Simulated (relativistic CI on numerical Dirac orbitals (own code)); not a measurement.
## Ds66+: q coefficients and field-shift factors

Calculated at this level of theory: Dirac-Coulomb-Breit CI, separate exchange-only KLI orbitals for each configuration, derivatives by finite differences, unscaled Slater integrals, QED left out (own radial code, finite nucleus).

Configurations in the expansion (outside the closed core [Ar] 3d10): 4s2 4p6 4d8, 4s2 4p6 4d7 4f, 4s2 4p5 4d9, 4s2 4p4 4d10, 4s2 4p5 4d8 4f, 4s 4p6 4d9, 4s 4p6 4d8 4f, 4p6 4d10. Levels of other configurations are missing.

With x = (α/α₀)² − 1 an excitation energy changes as ω = ω₀ + qx; K = 2q/ω₀ is the relative enhancement. Terms are leading LS components, so labels can repeat. The field-shift factor is F = δν/δ⟨r²⟩ for the transition from the lowest level.

Lowest level 4s2 4p6 4d8 3F_4.

| Level | ω₀ (cm⁻¹) | q (cm⁻¹) | F (GHz/fm²) |
| --- | --- | --- | --- |
| 4s2 4p6 4d8 1D_2 | 49886 | 2271 | -2.46 |
| 4s2 4p6 4d8 1S_0 | 172283 | 9168 | 5.63 |
| 4s2 4p6 4d8 3F_3 | 1106149 | 1.179e+06 | 284 |
| 4s2 4p6 4d8 3P_2 | 1161161 | 1.18e+06 | 284 |
| 4s2 4p6 4d8 3P_1 | 1186976 | 1.183e+06 | 289 |
| 4s2 4p6 4d8 1G_4 | 1188632 | 1.175e+06 | 289 |
| 4s2 4p6 4d8 3F_2 | 2255318 | 2.359e+06 | 566 |
| 4s2 4p6 4d8 3P_0 | 2393120 | 2.362e+06 | 578 |
| 4s2 4p6 4d7 4f 3G°_4 | 2945323 | 24500 | 443 |
| 4s2 4p6 4d7 4f 5G°_5 | 2970341 | 30230 | 447 |
| 4s2 4p6 4d7 4f 3F°_3 | 2982536 | 34560 | 447 |
| 4s2 4p6 4d7 4f 3P°_2 | 2984881 | 27680 | 445 |
| 4s2 4p6 4d7 4f 3H°_6 | 2998559 | 19840 | 445 |

At this charge energies of transitions that change n are usually good to better than 1 %, and those within a shell (Δn = 0) to a few per cent.

Q: Which transition from the lowest level has the largest |K|?

A: 4s2 4p6 4d8 3F_3 at 1106149 cm⁻¹, K = 2.13.
